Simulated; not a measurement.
Calculated with an electronic-structure code (gas phase, PBE0-D4/def2-TZVP geometries, no zero-point term in ΔE). CBS: MP2 limit from def2 TZ/QZ plus the TZ coupled-cluster correction, frozen cores. This one scheme is used for every species. Functionals use def2-TZVPP. For Ge outer-core shells are correlated without core-valence functions, which leaves a few kJ/mol of doubt a bond. Scalar relativity is left out up to krypton. One conformer a species, not always the lowest.

Reaction (ligand exchange at a Ge–N bond): `O=C=[N][GeH3]` + `OC(O)=S` → `OC(=S)[O][GeH3]` + `N=C=O`

```json
{"level": "PBE0", "ΔE (eV)": "0.13"}
{"level": "MP2/def2-TZVPP", "ΔE (eV)": "0.11"}
{"level": "SCS-MP2/def2-TZVPP", "ΔE (eV)": "0.11"}
{"level": "CCSD/def2-TZVPP", "ΔE (eV)": "0.12"}
{"level": "HF/def2-QZVPP", "ΔE (eV)": "0.18"}
{"level": "MP2/def2-QZVPP", "ΔE (eV)": "0.11"}
{"level": "SCS-MP2/def2-QZVPP", "ΔE (eV)": "0.11"}
{"level": "MP2/CBS(def2)", "ΔE (eV)": "0.10"}
```

**Question.** What does CCSD(T)/CBS give? (Estimate.)

**Answer.** The program gave: +0.09 eV. The listed levels differ from it by 0.04, 0.02, 0.02, 0.03, 0.09, 0.02, 0.02, 0.01 eV.

Largest T1 diagnostic among the species: 0.018.

The D4 term adds −0.04 eV with B3LYP and −0.02 eV with PBE0; it sums over pairs of atoms, weighted by their polarisabilities, and B3LYP, whose exchange is more repulsive, gets the larger term. In def2-TZVPP, CCSD(T) changes the Hartree–Fock value by −0.09 eV (the triples alone add −0.02 eV) and MP2 changes it by −0.07 eV. From PBE to PBE0 (25 % exact exchange), in def2-TZVPP and without D4, ΔE moves by +0.05 eV.

B3LYP here is the variant with VWN-RPA as its local correlation; programs differ in this.

CCSD(T)/CBS has its own doubt, a few kJ/mol and more with outer-core shells, so smaller differences from it don't rank the levels.

Wall-clock times of runs on species here (4 to 9 atoms): PBE0-D4/def2-TZVPP single point (4 runs), 1.1 to 3.5 s each on 2 to 4 threads; MP2/def2-QZVPP single point (2 runs), 7 to 24 s each on 2 to 4 threads; PBE0-D4/def2-TZVP relaxation (4 runs), 9 to 35 s each on 2 to 4 threads; PBE0-D4/def2-TZVP vibrational analysis (3 runs), 16 to 85 s each on 2 threads. They ran on various AMD EPYC, Arm Neoverse and Intel Xeon processors (where recorded). Some hosts were shared with other jobs. The program was a development build.
